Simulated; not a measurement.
Species: Es50+. Configuration: [Kr] 4d10 4f3.

All-electron calculation, non-relativistic Kohn-Sham, PBE, spin-polarised, spherical densities, point nucleus; open shells are filled with parallel spins first (spin-orbit coupling, left out, can overturn this in heavy ions); relativity is left out, which matters for an element this heavy. Program: a radial shooting solver on a logarithmic mesh with Libxc functionals.

Energy parts (hartree):
part                       energy
total                 -28881.2377
kinetic                28878.2215
electron-nucleus      -63961.9232
Hartree                 6595.0377
exchange-correlation    -392.5737

Orbitals (lengths in bohr, moments of r in powers of bohr):
[
 {"orbital": "1s down", "occ.": "1", "eigenvalue (hartree)": "-4385.321", "<r^2>": "0.0003113", "<r>": "0.01527"},
 {"orbital": "1s up", "occ.": "1", "eigenvalue (hartree)": "-4385.321", "<r^2>": "0.0003113", "<r>": "0.01527"},
 {"orbital": "2s up", "occ.": "1", "eigenvalue (hartree)": "-842.8745", "<r^2>": "0.004752", "<r>": "0.06371"},
 {"orbital": "2s down", "occ.": "1", "eigenvalue (hartree)": "-842.8548", "<r^2>": "0.004751", "<r>": "0.06371"},
 {"orbital": "2p up", "occ.": "3", "eigenvalue (hartree)": "-820.1386", "<r^2>": "0.003482", "<r>": "0.05368"},
 {"orbital": "2p down", "occ.": "3", "eigenvalue (hartree)": "-820.1272", "<r^2>": "0.003482", "<r>": "0.05367"},
 {"orbital": "3s up", "occ.": "1", "eigenvalue (hartree)": "-279.4021", "<r^2>": "0.02780", "<r>": "0.1564"},
 {"orbital": "3s down", "occ.": "1", "eigenvalue (hartree)": "-279.1018", "<r^2>": "0.02778", "<r>": "0.1563"},
 {"orbital": "3p up", "occ.": "3", "eigenvalue (hartree)": "-268.3744", "<r^2>": "0.02524", "<r>": "0.1479"},
 {"orbital": "3p down", "occ.": "3", "eigenvalue (hartree)": "-268.1045", "<r^2>": "0.02521", "<r>": "0.1479"},
 {"orbital": "3d up", "occ.": "5", "eigenvalue (hartree)": "-247.9015", "<r^2>": "0.01894", "<r>": "0.1278"},
 {"orbital": "3d down", "occ.": "5", "eigenvalue (hartree)": "-247.7125", "<r^2>": "0.01891", "<r>": "0.1277"},
 {"orbital": "4s up", "occ.": "1", "eigenvalue (hartree)": "-125.9587", "<r^2>": "0.1088", "<r>": "0.3114"},
 {"orbital": "4s down", "occ.": "1", "eigenvalue (hartree)": "-125.7261", "<r^2>": "0.1090", "<r>": "0.3117"},
 {"orbital": "4p up", "occ.": "3", "eigenvalue (hartree)": "-120.7689", "<r^2>": "0.1066", "<r>": "0.3072"},
 {"orbital": "4p down", "occ.": "3", "eigenvalue (hartree)": "-120.5299", "<r^2>": "0.1068", "<r>": "0.3075"},
 {"orbital": "4d up", "occ.": "5", "eigenvalue (hartree)": "-111.3189", "<r^2>": "0.09952", "<r>": "0.2952"},
 {"orbital": "4d down", "occ.": "5", "eigenvalue (hartree)": "-111.0562", "<r^2>": "0.09977", "<r>": "0.2956"},
 {"orbital": "4f up", "occ.": "3", "eigenvalue (hartree)": "-99.09636", "<r^2>": "0.08107", "<r>": "0.2676"},
 {"orbital": "4f down", "occ.": "0", "eigenvalue (hartree)": "-98.75980", "<r^2>": "0.08135", "<r>": "0.2680"}
]

The highest occupied level is 4f up at -2696.5 eV. Spin moment in Bohr magnetons: 3. The electron density at the nucleus is 7.018e+05 e/bohr^3. The density falls to 0.001 e/bohr^3 at r = 0.86 bohr. Virial ratio -V/T = 2.00010. For comparison, the ionisation energy in NIST's Atomic Spectra Database is 2680 eV (theoretical). In exact Kohn-Sham theory the highest level is minus the ionisation energy, but local and semilocal functionals leave it too shallow, through self-interaction and a potential that decays too fast; potentials with the right tail come closer. The spin density at the nucleus is -5.69 e/bohr^3 (1s 0.01, 2s -2.69, 3s -12.10, 4s 9.09). Summed over all electrons, <r^2> = 2.525 bohr^2, which gives a Langevin (diamagnetic) susceptibility term of -2 x 10^-6 cm^3/mol.

Time and hardware: the calculation behind this needed 0.22 s of wall time on one thread (processor not recorded).
